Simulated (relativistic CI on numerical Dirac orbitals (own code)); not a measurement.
# Electric-dipole transitions in Fm

Computed by Dirac-Coulomb-Breit CI, separate exchange-only KLI orbitals for each configuration, model QED, valence Slater integrals scaled by 0.85, P86 correlation estimate, and configurations built on the next ion tied to the tabulated ionisation energy (semi-empirical) (own radial code, finite nucleus).

Configuration list (outside the closed core [Rn]): 5f¹²7s², 5f¹²7s7d, 5f¹²7s8s, 5f¹²7s8p, 5f¹²7s7p, 5f¹²7s8d, 5f¹²7s9s, 5f¹²7s7f, 5f¹²7s8f, 5f¹²7p², 5f¹²6d², 5f¹²7s6d, 5f¹³7s, 5f¹¹7s²6d, 5f¹³7p, 5f¹²6d7p, 5f¹¹7s²7p, 5f¹²7s6f, 5f¹⁴, 5f¹²7s9p, 5f¹³6d, 5f¹²7s5g, 5f¹¹7s²8p, 5f¹²7d². Levels of other configurations are missing.

```
λ vac (Å)               Lower                Upper   A (s⁻¹)  E lower (cm⁻¹)  E upper (cm⁻¹)
   3085.6     5f¹²7s² ³H6 [1]  5f¹²7s7p ⁵I°6 [130]  2.64e+07             0.0         32408.6
   3434.3     5f¹²7s² ³F4 [2]  5f¹²7s7p ³G°5 [131]  2.00e+08          3303.0         32420.8
   3624.9     5f¹²7s² ³H6 [1]   5f¹²7s7p ³I°7 [64]  1.39e+08             0.0         27586.8
   3645.1     5f¹²7s² ³H5 [4]  5f¹²7s7p ³G°5 [260]  4.08e+07         13188.7         40622.7
   3652.3     5f¹²7s² ³H5 [4]  5f¹²7s7p ³I°6 [258]  1.57e+08         13188.7         40568.6
   3748.4     5f¹²7s² ³H5 [4]  5f¹²7s7p ³G°4 [237]  5.39e+07         13188.7         39866.5
   3772.7     5f¹²7s² ³H6 [1]   5f¹²7s7p ³H°6 [53]  1.41e+08             0.0         26506.0
   3774.1     5f¹²7s² ¹D2 [3]  5f¹²7s7p ¹P°1 [215]  1.22e+08         12598.5         39094.8
   3786.6     5f¹²7s² ³H6 [1]   5f¹²7s7p ³G°5 [52]  1.99e+08             0.0         26409.2
   3798.6     5f¹²7s² ³H5 [4]  5f¹²7s8p ⁵G°6 [229]  5.26e+07         13188.7         39513.9
   3811.8     5f¹²7s² ¹D2 [3]  5f¹²7s7p ¹D°2 [206]  9.95e+07         12598.5         38833.1
   3824.5     5f¹²7s² ³H5 [4]  5f¹²7s8p ⁵G°6 [222]  3.29e+07         13188.7         39335.6
   3869.3     5f¹²7s² ³H5 [4]  5f¹²7s7p ³G°4 [213]  1.09e+08         13188.7         39033.5
   3886.8     5f¹²7s² ³H5 [4]  5f¹²7s7p ³H°5 [209]  9.24e+07         13188.7         38916.8
   3919.5     5f¹²7s² ³F4 [2]   5f¹²7s7p ³D°3 [79]  8.75e+07          3303.0         28816.1
   3943.6     5f¹²7s² ³F4 [2]   5f¹²7s7p ³G°5 [77]  6.28e+07          3303.0         28660.5
   4187.9  5f¹²7s7p ⁵G°6 [11]   5f¹²7s7d ⁵F5 [281]  3.77e+07         17423.5         41302.1
   5078.8  5f¹²7s7p ⁵I°8 [24]   5f¹²7s7d ⁵K9 [292]  2.47e+07         21901.8         41591.6
   5333.4     5f¹²7s² ³H6 [1]   5f¹²7s7p ³I°7 [17]  6.59e+06             0.0         18749.7
   6076.1  5f¹²7s7p ⁵G°6 [11]   5f¹²7s8s ⁵H7 [145]  3.58e+07         17423.5         33881.4
```

Terms are leading LS components. Brackets give the number of a level in order of energy, since labels repeat. The list gives strong lines, with weight on those to low levels, without configurations that were not tied to measured data, without lines whose two gauges differ by over a factor of 2.5, among the lowest 300 of 4923 levels, so that lines to higher ones, which can be the strongest, are missing, and without lines across small gaps between configurations, and without 35 lines that miss the measured interval by over 3.5 %, start from a term whose rates miss tabulated ones by over 60 %, have gauges far apart or, lacking measured levels, span too small a gap for the errors found; lines with a level outside our table were not tested and can miss by more. Levels whose partners in the same complex of configurations lie outside the list can be far off, and so can their lines. Rates are taken at the computed energies, electric ones in the length gauge.

Configurations that consist of the next ion and one excited electron were tied to the tabulated ionisation energy; Rydberg ones are usually within 1,000 to 3,000 cm⁻¹ and the lowest ones within about 6,000 (9,000 in d shells), while levels on excited terms of the next ion carry the error of that term, and the other configurations can be misplaced by 10,000 cm⁻¹ or more. Rates follow the energies as ν³ (E1, M1) or ν⁵ (E2), so rates, branching and lifetimes can be off by large factors. The fine structure of a lone outer electron comes out too small, for d and f at times inverted, and misplaced configurations move strength between like terms.

LS names give the leading component of a level, which can be under half, so a name can repeat, a term be missing and a line seem to break the LS rules.

Cost: the calculation behind this took 16 s on one thread (processor not recorded).
